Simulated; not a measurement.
**Nudged elastic band run: BCl$_{3}$H$_{5}$NO**

input.yaml

```yaml
crystal:
  periodic: [false, false, false]
  atoms:
    - { symbol: B, position_ang: [0.183285, -1.39908, -0.760905] }
    - { symbol: Cl, position_ang: [1.9152, -1.188111, -0.130319] }
    - { symbol: Cl, position_ang: [0.120677, -2.274032, -2.363825] }
    - { symbol: Cl, position_ang: [-0.9475, -2.061264, 0.523078] }
    - { symbol: H, position_ang: [-0.30739, 0.644639, -0.250133] }
    - { symbol: O, position_ang: [-0.342477, 0.035408, -1.055321] }
    - { symbol: H, position_ang: [0.743301, 1.248908, 1.52741] }
    - { symbol: "N", position_ang: [-0.201377, 1.380927, 1.200085] }
    - { symbol: H, position_ang: [0.077619, 0.427563, -1.812651] }
    - { symbol: H, position_ang: [-0.443126, 2.350926, 1.32039] }
    - { symbol: H, position_ang: [-0.798111, 0.834114, 1.802093] }
basis:
  gaussian: { orbitals: def2-SVP }
hamiltonian:
  xc: hf
neb:
  order_check: false
  images: 5
  f_tol: 0.05
  max_iterations: 60
  final_atoms:
    - { symbol: B, position_ang: [-0.66125211, -1.95028697, -1.43747365] }
    - { symbol: Cl, position_ang: [2.47055347, 0.84921472, -0.08417949] }
    - { symbol: Cl, position_ang: [0.50181156, -2.89009439, -2.38609997] }
    - { symbol: Cl, position_ang: [-2.34587045, -2.47030294, -1.36658835] }
    - { symbol: H, position_ang: [-0.8103581, 0.99537576, 1.00803912] }
    - { symbol: O, position_ang: [-0.30119452, -0.86249344, -0.77466272] }
    - { symbol: H, position_ang: [1.46366417, 1.28696543, 0.62935965] }
    - { symbol: "N", position_ang: [-0.18096443, 1.6380597, 1.46213486] }
    - { symbol: H, position_ang: [0.61407338, -0.60607701, -0.82802173] }
    - { symbol: H, position_ang: [-0.54379521, 2.56705001, 1.32845184] }
    - { symbol: H, position_ang: [-0.20656676, 1.44258714, 2.44894245] }
  initial_path:
    images:
      - { positions_ang: [[0.183285, -1.39908, -0.760905], [1.9152, -1.188111, -0.130319], [0.120677, -2.274032, -2.363825], [-0.9475, -2.061264, 0.523078], [-0.30739, 0.644639, -0.250133], [-0.342477, 0.035408, -1.055321], [0.743301, 1.248908, 1.52741], [-0.201377, 1.380927, 1.200085], [0.077619, 0.427563, -1.812651], [-0.443126, 2.350926, 1.32039], [-0.798111, 0.834114, 1.802093]] }
      - { positions_ang: [[0.14142723, -1.40999639, -0.75490298], [1.8819591, -1.04115011, 0.02411666], [0.28108123, -2.24185687, -2.31301325], [-0.95615217, -2.120398, 0.47810173], [-0.40703887, 0.70160719, -0.18776621], [-0.45546049, 0.05762962, -1.07784494], [0.78747613, 1.00888574, 1.38209039], [-0.20050563, 1.35878956, 1.16953913], [-0.00155636, 0.4552397, -1.8145469], [-0.27774685, 2.33002489, 1.26626863], [-0.79338231, 0.90122267, 1.82785973]] }
      - { positions_ang: [[0.09956945, -1.42091278, -0.74890095], [1.84871819, -0.89418922, 0.17855231], [0.44148546, -2.20968173, -2.2622015], [-0.96480435, -2.179532, 0.43312547], [-0.50668774, 0.75857539, -0.12539942], [-0.56844398, 0.07985123, -1.10036887], [0.83165127, 0.76886349, 1.23677078], [-0.19963426, 1.33665211, 1.13899327], [-0.08073172, 0.4829164, -1.81644281], [-0.1123677, 2.30912377, 1.21214726], [-0.78865362, 0.96833135, 1.85362646]] }
      - { positions_ang: [[0.05771168, -1.43182917, -0.74289893], [1.81547729, -0.74722833, 0.33298797], [0.60188968, -2.1775066, -2.21138975], [-0.97345652, -2.23866601, 0.3881492], [-0.60633661, 0.81554358, -0.06303263], [-0.68142746, 0.10207285, -1.12289281], [0.8758264, 0.52884123, 1.09145117], [-0.19876289, 1.31451467, 1.1084474], [-0.15990708, 0.5105931, -1.81833871], [0.05301145, 2.28822266, 1.1580259], [-0.78392493, 1.03544002, 1.8793932]] }
      - { positions_ang: [[-0.18194292, -1.60464844, -0.97442384], [2.03383601, -0.21508065, 0.19393215], [0.56853031, -2.41503586, -2.26962649], [-1.43092783, -2.31587832, -0.19676332], [-0.67434377, 0.87548764, 0.29399129], [-0.55468315, -0.21944925, -1.00681611], [1.07177233, 0.7815493, 0.93742066], [-0.19283007, 1.42236301, 1.22634322], [0.0980864, 0.13836973, -1.48823305], [-0.14592411, 2.38116511, 1.21483454], [-0.59147221, 1.17115573, 2.06924295]] }
      - { positions_ang: [[-0.42159751, -1.77746771, -1.20594874], [2.25219474, 0.31706704, 0.05487633], [0.53517094, -2.65256513, -2.32786323], [-1.88839914, -2.39309063, -0.78167583], [-0.74235094, 0.9354317, 0.6510152], [-0.42793883, -0.54097135, -0.89073942], [1.26771825, 1.03425736, 0.78339015], [-0.18689725, 1.53021135, 1.34423904], [0.35607989, -0.23385364, -1.15812739], [-0.34485966, 2.47410756, 1.27164319], [-0.39901948, 1.30687143, 2.2590927]] }
      - { positions_ang: [[-0.66125211, -1.95028697, -1.43747365], [2.47055347, 0.84921472, -0.08417949], [0.50181156, -2.89009439, -2.38609997], [-2.34587045, -2.47030294, -1.36658835], [-0.8103581, 0.99537576, 1.00803912], [-0.30119452, -0.86249344, -0.77466272], [1.46366417, 1.28696543, 0.62935965], [-0.18096443, 1.6380597, 1.46213486], [0.61407338, -0.60607701, -0.82802173], [-0.54379521, 2.56705001, 1.32845184], [-0.20656676, 1.44258714, 2.44894245]] }
```

Command:

```bash
$ dft run input.yaml --threads 2 --pin off --max-ram 3072MiB --backend cpu --events-out ev --progress --plain --runs-dir out
```

Output, in part (warnings, iteration lines, the closing report on the highest movable image, with atoms numbered from 0):

```
NEB end point (image 0): max|allowed force component| = 2.535e-2 eV/Å (the criterion of neb.relax_end_points is 1.000e-2)
NEB end point (image 6): max|allowed force component| = 8.579e-3 eV/Å (the criterion of neb.relax_end_points is 1.000e-2)
NEB iter   1: max|band force component| = 4.953e0 eV/Å  barrier→ = 2.5061 eV  barrier← = 2.7478 eV  Δτ_max = 0.1998 Å  (252 SCF iters)
NEB iter   2: max|band force component| = 3.350e0 eV/Å  barrier→ = 1.5781 eV  barrier← = 1.8198 eV  Δτ_max = 0.1982 Å  (170 SCF iters)
NEB iter   3: max|band force component| = 6.162e0 eV/Å  barrier→ = 1.0574 eV  barrier← = 1.2991 eV  Δτ_max = 0.0976 Å  (175 SCF iters)
NEB iter   4: max|band force component| = 2.072e0 eV/Å  barrier→ = 0.5656 eV  barrier← = 0.8073 eV  Δτ_max = 0.1965 Å  (180 SCF iters)
NEB iter   5: max|band force component| = 2.896e0 eV/Å  barrier→ = 0.7583 eV  barrier← = 1.0000 eV  Δτ_max = 0.0977 Å  (175 SCF iters)
NEB iter   6: max|band force component| = 1.619e0 eV/Å  barrier→ = 0.7840 eV  barrier← = 1.0257 eV  Δτ_max = 0.0976 Å  (178 SCF iters)
NEB iter   7: max|band force component| = 1.640e0 eV/Å  barrier→ = 0.4534 eV  barrier← = 0.6951 eV  Δτ_max = 0.0981 Å  (181 SCF iters)
NEB iter   8: max|band force component| = 3.025e0 eV/Å  barrier→ = 0.3319 eV  barrier← = 0.5736 eV  Δτ_max = 0.0488 Å  (177 SCF iters)
NEB iter   9: max|band force component| = 1.391e0 eV/Å  barrier→ = 0.2475 eV  barrier← = 0.4893 eV  Δτ_max = 0.0973 Å  (182 SCF iters)
NEB iter  10: max|band force component| = 7.221e-1 eV/Å  barrier→ = 0.1976 eV  barrier← = 0.4393 eV  Δτ_max = 0.0979 Å  (178 SCF iters)
NEB iter  11: max|band force component| = 6.010e-1 eV/Å  barrier→ = 0.2083 eV  barrier← = 0.4500 eV  CI = image 1  Δτ_max = 0.1950 Å  (178 SCF iters)
NEB iter  12: max|band force component| = 6.296e-1 eV/Å  barrier→ = 0.2199 eV  barrier← = 0.4617 eV  CI = image 1  Δτ_max = 0.0979 Å  (178 SCF iters)
NEB iter  13: max|band force component| = 7.725e-1 eV/Å  barrier→ = 0.2093 eV  barrier← = 0.4510 eV  CI = image 1  Δτ_max = 0.0487 Å  (175 SCF iters)
NEB iter  14: max|band force component| = 6.978e-1 eV/Å  barrier→ = 0.1768 eV  barrier← = 0.4185 eV  CI = image 1  Δτ_max = 0.0976 Å  (181 SCF iters)
NEB iter  15: max|band force component| = 3.735e-1 eV/Å  barrier→ = 0.1177 eV  barrier← = 0.3595 eV  CI = image 1  Δτ_max = 0.0973 Å  (176 SCF iters)
NEB iter  16: max|band force component| = 5.434e-1 eV/Å  barrier→ = 0.1120 eV  barrier← = 0.3537 eV  CI = image 1  Δτ_max = 0.0485 Å  (174 SCF iters)
NEB iter  17: max|band force component| = 4.891e-1 eV/Å  barrier→ = 0.1016 eV  barrier← = 0.3433 eV  CI = image 1  Δτ_max = 0.0487 Å  (182 SCF iters)
NEB iter  18: max|band force component| = 3.360e-1 eV/Å  barrier→ = 0.0949 eV  barrier← = 0.3366 eV  CI = image 1  Δτ_max = 0.0488 Å  (181 SCF iters)
NEB iter  19: max|band force component| = 1.489e-1 eV/Å  barrier→ = 0.0905 eV  barrier← = 0.3323 eV  CI = image 1  Δτ_max = 0.0974 Å  (180 SCF iters)
NEB iter  20: max|band force component| = 3.951e-1 eV/Å  barrier→ = 0.0841 eV  barrier← = 0.3258 eV  CI = image 1  Δτ_max = 0.0491 Å  (176 SCF iters)
NEB iter  21: max|band force component| = 2.792e-1 eV/Å  barrier→ = 0.0816 eV  barrier← = 0.3234 eV  CI = image 1  Δτ_max = 0.0492 Å  (180 SCF iters)
NEB iter  22: max|band force component| = 2.239e-1 eV/Å  barrier→ = 0.0797 eV  barrier← = 0.3214 eV  CI = image 1  Δτ_max = 0.0491 Å  (180 SCF iters)
NEB iter  23: max|band force component| = 9.129e-2 eV/Å  barrier→ = 0.0783 eV  barrier← = 0.3201 eV  CI = image 1  Δτ_max = 0.0610 Å  (178 SCF iters)
NEB iter  24: max|band force component| = 6.490e-2 eV/Å  barrier→ = 0.0777 eV  barrier← = 0.3194 eV  CI = image 1  Δτ_max = 0.0973 Å  (180 SCF iters)
NEB iter  25: max|band force component| = 8.547e-2 eV/Å  barrier→ = 0.0774 eV  barrier← = 0.3191 eV  CI = image 1  Δτ_max = 0.0427 Å  (177 SCF iters)
NEB iter  26: max|band force component| = 1.050e-1 eV/Å  barrier→ = 0.0772 eV  barrier← = 0.3189 eV  CI = image 1  Δτ_max = 0.0201 Å  (180 SCF iters)
NEB iter  27: max|band force component| = 6.049e-2 eV/Å  barrier→ = 0.0771 eV  barrier← = 0.3188 eV  CI = image 1  Δτ_max = 0.0214 Å  (184 SCF iters)
NEB iter  28: max|band force component| = 6.974e-2 eV/Å  barrier→ = 0.0770 eV  barrier← = 0.3187 eV  CI = image 1  Δτ_max = 0.0107 Å  (183 SCF iters)
NEB iter  29: max|band force component| = 3.076e-2 eV/Å  barrier→ = 0.0770 eV  barrier← = 0.3187 eV  CI = image 1  Δτ_max = 0.0000 Å  (434 SCF iters)
Total energy: -41769.72707436 eV, -1535.0091574450 hartree
Atom 0 at     0.166838    -1.299028    -0.750403 Å, force    -0.006949     0.001919    -0.002242 eV/Å
Atom 1 at     1.907767    -1.132499    -0.061875 Å, force     0.004783     0.000549     0.001343 eV/Å
Atom 2 at     0.143903    -2.237602    -2.324115 Å, force    -0.000137     0.000614     0.001368 eV/Å
Atom 3 at    -0.976837    -1.974768     0.546767 Å, force     0.001260     0.000989    -0.000886 eV/Å
Atom 4 at    -0.271348     0.760552    -0.061290 Å, force    -0.000434     0.006270     0.000273 eV/Å
Atom 5 at    -0.321040     0.092603    -1.027884 Å, force    -0.002553    -0.015516    -0.009998 eV/Å
Atom 6 at     0.753536     1.143783     1.444067 Å, force     0.001150    -0.000354    -0.000180 eV/Å
Atom 7 at    -0.195894     1.271236     1.126229 Å, force    -0.000554     0.001405     0.007342 eV/Å
Atom 8 at     0.044343     0.445606    -1.829280 Å, force     0.003103     0.003568     0.002797 eV/Å
Atom 9 at    -0.461823     2.236326     1.233626 Å, force    -0.000040     0.000235    -0.000829 eV/Å
Atom 10 at    -0.789343     0.693789     1.704061 Å, force     0.000371     0.000322     0.001013 eV/Å
Dipole moment:    -0.229380     1.840950     0.621415 e Å
```

It converged. The profile has 2 maxima (images 1, 3) with wells between them (image 2): this band takes more than one step, which may be the mechanism or a detour left from its start path. A vibrational analysis at the climbing image gives one clearly imaginary mode, 1108i cm⁻¹: a first-order saddle point. The orbitals stay closed-shell, which can raise the energy where a bond breaks towards radicals; this wasn't checked here.

Final band (atoms are numbered from 1 in the order of the input):

```json
{"image": "0", "path coordinate (Å)": "0.00", "energy (eV)": "0.000", "B1–Cl2 (Å)": "1.86", "H5–O6 (Å)": "1.01", "H7–N8 (Å)": "1.01"}
{"image": "1", "path coordinate (Å)": "0.41", "energy (eV)": "0.077", "B1–Cl2 (Å)": "1.88", "H5–O6 (Å)": "1.18", "H7–N8 (Å)": "1.01"}
{"image": "2", "path coordinate (Å)": "1.82", "energy (eV)": "-0.123", "B1–Cl2 (Å)": "1.97", "H5–O6 (Å)": "2.04", "H7–N8 (Å)": "1.03"}
{"image": "3", "path coordinate (Å)": "3.23", "energy (eV)": "0.069", "B1–Cl2 (Å)": "3.23", "H5–O6 (Å)": "2.39", "H7–N8 (Å)": "1.12"}
{"image": "4", "path coordinate (Å)": "4.64", "energy (eV)": "-0.168", "B1–Cl2 (Å)": "3.89", "H5–O6 (Å)": "2.66", "H7–N8 (Å)": "1.89"}
{"image": "5", "path coordinate (Å)": "6.05", "energy (eV)": "-0.222", "B1–Cl2 (Å)": "4.27", "H5–O6 (Å)": "2.61", "H7–N8 (Å)": "1.88"}
{"image": "6", "path coordinate (Å)": "7.46", "energy (eV)": "-0.242", "B1–Cl2 (Å)": "4.41", "H5–O6 (Å)": "2.62", "H7–N8 (Å)": "1.88"}
```

Time of the run: 4.3 min on 2 threads of AMD EPYC 7B13 (Zen 3), with other jobs on the host, peak memory 0.32 GiB.
